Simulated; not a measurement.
A set of 12 reactions (isomerisation), with CCSD(T)/CBS values in kJ/mol:

```csv
reaction,ΔE
`C/N=C(/C)F` → `C=C(F)NC`,53.2
`CC[SiH2][GaH2]` → `C[SiH2][CH2][GaH2]`,-44.9
`CCNC=O` → `NCC1CO1`,158.6
`CCNC=O` → `C1COCN1`,101.9
`CCNC=O` → `C=C(N)OC`,101.5
`CB[C@@H]1O[C@@H]1N` → `B/C=C(\O)CN`,-16.2
`C=CCCC(C)C` → `C[C@@H]1CCC[C@H]1C`,-72.0
`COCC[SiH3]` → `C[SiH2]C(C)O`,-67.6
`[CH3][GeH]1[CH2][NH]1` → `N=C[CH2][GeH3]`,-32.4
`CCNC=O` → `C/C=C(\N)O`,62.4
`C[SiH2]O[SiH2]O` → `O[SiH2]C[SiH2]O`,108.8
`CCNC=O` → `CN(C)C=O`,26.3
```

Computed with an electronic-structure code on PBE0-D4/def2-TZVP structures; ΔE is electronic, products minus reactants. CBS: MP2 limit from def2 TZ/QZ plus the TZ coupled-cluster correction, frozen cores. Double bonds are as drawn, so ΔE can hold a change between cis and trans. Functionals use def2-TZVPP. B3LYP here is the variant with VWN-RPA as its local correlation; programs differ in this. For Ga, Ge outer-core shells are correlated without core-valence functions, which leaves a few kJ/mol of doubt a bond. Scalar relativity is left out up to krypton. One conformer a species, not always the lowest. Close contacts that the SMILES don't draw, and that count in the energies: N···B 1.74 Å in `CB[C@@H]1O[C@@H]1N`.

**Question.** Give the mean, mean absolute and largest difference (level minus CCSD(T)/CBS, kJ/mol) for: r2SCAN-D4, PBE0-D4, B3LYP-D4, B2PLYP, PBE, PBE0, B3LYP, HF/def2-TZVPP, MP2/def2-TZVPP, SCS-MP2/def2-TZVPP, HF/def2-QZVPP, SCS-MP2/def2-QZVPP, MP2/CBS(def2), CCSD/CBS(def2). (An estimate is asked.)

**Answer.** The calculation gave: 
| level | mean | mean absolute | largest |
| --- | --- | --- | --- |
| r2SCAN-D4 | 2.4 | 4.1 | 14.2 |
| PBE0-D4 | 0.1 | 5.2 | -14.6 |
| B3LYP-D4 | 2.4 | 9.8 | -21.1 |
| B2PLYP | 3.6 | 7.8 | 16.1 |
| PBE | 3.8 | 6.5 | 16.0 |
| PBE0 | 0.9 | 4.7 | 11.2 |
| B3LYP | 4.0 | 11.4 | -23.6 |
| HF/def2-TZVPP | 1.9 | 18.0 | -50.7 |
| MP2/def2-TZVPP | 1.2 | 4.8 | -12.1 |
| SCS-MP2/def2-TZVPP | 2.3 | 4.5 | 9.4 |
| HF/def2-QZVPP | 2.1 | 18.3 | -51.7 |
| SCS-MP2/def2-QZVPP | 1.9 | 3.4 | 7.4 |
| MP2/CBS(def2) | 0.5 | 4.7 | 13.5 |
| CCSD/CBS(def2) | -0.5 | 1.8 | -3.9 |

The largest T1 diagnostic in the set is 0.014, for `CN(C)C=O` (customary mark 0.02).

CCSD(T)/CBS is a level of theory with its own doubt, and the functionals carry their triple-zeta basis error, so these figures describe this set and don't rank the functionals.

Wall-clock times of runs on species here (11 to 21 atoms): PBE0-D4/def2-TZVPP single point (20 runs), 0.95 to 12 s each on 2 to 4 threads, plus one NVIDIA H100 GPU for 3 of the runs; B3LYP-D4/def2-TZVPP single point (20 runs), 1.6 to 10 s each on 2 to 4 threads, plus one NVIDIA H100 GPU for 3 of the runs; PBE0-D4/def2-TZVP relaxation (20 runs), 8.5 to 61 s each on 2 to 4 threads, plus one NVIDIA H100 GPU for 3 of the runs; PBE0-D4/def2-TZVP vibrational analysis (14 runs), 77 s to 4.8 min each on 4 threads. They ran on various AMD EPYC, Arm Neoverse and Intel Xeon processors (where recorded). Some hosts and some GPUs were shared, and the program was a development build.
